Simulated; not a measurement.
Consider the formal exchange of groups at a C–Al bond: `[CH3][AlH][Br]` + `[CH2]1[AlH][SnH2]1` → `[CH3][Al]1[CH2][SnH2]1` + `[AlH2][Br]`.

Computed with an electronic-structure code on PBE0-D4/def2-TZVP structures; ΔE is electronic, products minus reactants. CBS: MP2 limit from def2 TZ/QZ plus the TZ coupled-cluster correction, frozen cores. Functionals use def2-TZVPP. def2 core potentials past Kr. For Br, Sn outer-core shells are correlated without core-valence functions, which leaves a few kJ/mol of doubt a bond. Scalar relativity is left out up to krypton.

`[CH3][AlH][Br]`:

```xyz
7

C     0.526    0.094   -0.788
Al   -0.625   -0.237    0.735
Br   -0.461    1.093    2.563
H     1.134   -0.790   -1.006
H     1.197    0.941   -0.632
H    -0.071    0.290   -1.685
H    -1.700   -1.391    0.814
```

`[CH2]1[AlH][SnH2]1`:

Cartesian coordinates in Å:
```
C -0.654 -0.500 -0.589
Al -1.116 0.475 1.005
Sn 1.292 0.342 0.196
H -0.683 -1.592 -0.587
H -0.949 -0.131 -1.573
H -2.299 0.932 1.955
H 2.397 -0.915 0.541
H 2.012 1.388 -0.948
```

`[CH3][Al]1[CH2][SnH2]1`:

```xyz
11

C     2.146   -0.742   -0.853
Al    0.433   -0.136   -0.164
C    -1.247   -0.611    0.636
Sn   -1.318    1.641    0.367
H     2.259   -0.454   -1.903
H     2.254   -1.827   -0.777
H     2.966   -0.272   -0.303
H    -1.291   -0.921    1.683
H    -2.004   -1.152    0.065
H    -2.640    2.072   -0.632
H    -1.559    2.401    1.882
```

`[AlH2][Br]`:

Cartesian coordinates in Å:
```
Al -0.078 -0.062 -0.173
Br 0.809 0.636 1.781
H -1.114 -1.248 -0.121
H 0.384 0.673 -1.487
```

```csv
species,BLYP energy (Eh)
`[CH3][AlH][Br]`,-2857.18908
`[CH2]1[AlH][SnH2]1`,-497.71727
`[CH3][Al]1[CH2][SnH2]1`,-537.04044
`[AlH2][Br]`,-2817.86682
```

**Question.** Work out ΔE.

**Answer.** ΔE = (-537.04044) + (-2817.86682) − (-2857.18908) − (-497.71727) = -0.00091 Eh = -0.6 kcal/mol. CCSD(T)/CBS gives -0.4 kcal/mol.

Largest T1 diagnostic among the species: 0.014.

Leaving LDA and LC-ωPBE aside and taking each functional with its dispersion term where it has one, the values, not all of them listed here, spread over 0.6 kcal/mol, from B2PLYP to B97M-V.

Wall-clock times of runs on species here (4 to 11 atoms): PBE0-D4/def2-TZVPP single point (4 runs), 1.7 to 4.6 s each; B97M-V/def2-TZVPP single point (4 runs), 4.2 to 13 s each; PBE0-D4/def2-TZVP relaxation (4 runs), 7 to 89 s each; PBE0-D4/def2-TZVP vibrational analysis (4 runs), 37 s to 3.5 min each. They ran on 2 to 4 threads of various AMD EPYC and Intel Xeon processors. The hosts were shared, so the times are rough. The program was a development build.
